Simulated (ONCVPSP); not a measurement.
# Cutoff test, Md, ONCV

* Element: Md
* Generator: ONCVPSP 4.0.1
* Type: optimised norm-conserving Vanderbilt (ONCV)
* Functional: BLYP
* Relativity: scalar-relativistic
* Frozen core: [Xe] 4f14 5d10
* Valence charge: 23
* Reference configuration: 5f12 6s2 6p6 6d1 7s2
* Partial waves: 6s+7s: rc 2.15 bohr, ncon 3, nbas 7, qcut 4.7 1/bohr, 2 projectors; 6p: rc 2.10 bohr, ncon 4, nbas 8, qcut 7.4 1/bohr, 1 projector; 6d: rc 4.00 bohr, ncon 3, nbas 8, qcut 3.9 1/bohr, 2 projectors, debl 1.5 Ha; 5f: rc 1.15 bohr, ncon 4, nbas 8, qcut 14 1/bohr, 1 projector
* Local potential: polynomial inside 0.75 bohr (lpopt 1, dvloc0 0 Ha)
* Core correction: polynomial model core, fcfact 0.7

**Question.** For each optimised wave give the share of its norm inside rc, the residual kinetic energy above qcut (Ha) and the cutoffs (Ha) for errors of 10, 1, 0.1 and 0.01 mHa per electron.

**Answer.**

```csv
wave,norm inside rc,residual KE,10 mHa,1 mHa,0.1 mHa,0.01 mHa
6s,0.980,1.9e-05,3.6,5.3,9.1,22.2
7s,0.099,5.9e-05,3.0,7.0,10.6,32.7
6p,0.857,4.8e-08,10.9,16.1,19.7,22.3
6d,0.739,1.0e-07,3.5,4.7,5.6,6.4
d projector 2,0.255,6.6e-06,4.9,6.1,6.9,7.7
5f,0.672,8.4e-06,67.2,79.7,88.9,97.5
```

The occupied waves need 80 Ha and 89 Ha for 1 and 0.1 mHa. Note: ghosts flagged at negative energy: s at -437.8 eV, p at -330.4 eV, d at -125.6 eV; GHOST(+) flagged for s at 85.7 eV. A true bound ghost makes a file unfit for plane-wave use. 2 of 4 tests not solved or not reliable.

The ONCVPSP run behind this took 7.9 s of wall time on one thread (processor not recorded).
